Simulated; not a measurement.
HBe (SMILES [BeH]), doublet, geometry from GFN2-xTB (such geometries of metal compounds can be far from the true shape) (the spin is typed, not shown lowest), atoms displaced at random by about 0.02 Å a coordinate.

Input for the program:
Input:
```yaml
crystal:
  periodic: [false, false, false]
  atoms:
    - {symbol: Be, position_ang: [-0.02736605, -0.02975451, -0.27962345]}
    - {symbol: H, position_ang: [0.01047606, -0.00570530, 1.04011372]}
basis:
  gaussian:
    orbitals: def2-TZVP
hamiltonian:
  xc: hf
magnetization: {spin_polarized: true, initial_magnetization: 1}
relax: {}
```

Q: What does this run give for the dipole moment, total energy at the end of the optimisation, <S^2>, number of basis functions, Mulliken (on the basis functions themselves) charges in atom order?

A: 
```
Property                                                                        Result
------------------------------------------------------------------  ------------------
dipole moment                                                                   0.27 D
total energy at the end of the optimisation                                -15.1511 Eh
<S^2>                                                                            0.752
number of basis functions                                                           25
Mulliken (on the basis functions themselves) charges in atom order  Be1 0.08, H2 -0.08
```
